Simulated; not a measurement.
Harmonic frequencies (cm⁻¹) at PBE0-D4/def2-TZVP from the program: 27, 60, 76, 210, 326, 412, 467, 519, 630, 679, 809, 834, 884, 1131, 1428, 2017, 2606, 2730.

Each molecule was computed in one conformer, which needn't be the lowest.

Problem. Which molecule is it?
A. `BrC1B[SiH2]1`
B. `SB[O][AlH][Cl]`
C. `FC1=NCN1`
D. `C#CN=C=C`

Solution. B.

Wall times of runs on species here: PBE0-D4/def2-TZVP vibrational analysis (4 runs), 74 s to 5.2 min each. They ran on 2 threads of various Arm Neoverse and Intel Xeon processors. Shared hosts; development build.
